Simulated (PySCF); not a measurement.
C5H8, SMILES C(=C)/C=C/C.

Coordinates come from a B3LYP-D3(BJ)/def2-SVP optimisation. One conformer was computed; it need not be the lowest.

Two levels are set side by side: PBE/def2-TZVP (PySCF) and ωB97X/def2-TZVP (PySCF). Same geometry, gas phase. Differences are taken from unrounded values.

| quantity | ωB97X |
|---|---|
| orbital gap (eV) | 10.07 |
| highest occupied level (eV) | -8.64 |
| lowest empty level (eV) | 1.43 |
| dipole moment (D) | 0.66 |
| mean polarisability (bohr³) | 67.8 |

Problem. What does PBE give, and how far is it from ωB97X? (The exact figures need the calculation; the answer reports its results.)

Solution. 
```tsv
quantity	PBE	PBE minus ωB97X
orbital gap (eV)	3.88	-6.19
highest occupied level (eV)	-5.48	3.15
lowest empty level (eV)	-1.61	-3.04
dipole moment (D)	0.72	0.07
mean polarisability (bohr³)	70.4	2.6
```

Without exact exchange PBE keeps part of each electron's self-repulsion, which lifts occupied levels and narrows the gap. Loosely held outer electrons make PBE densities more polarisable. Differences between two approximate levels are no errors against the true value.

Rough cost on one machine, each run with all the roots and properties that it gave: ωB97X against PBE within a factor of 2.
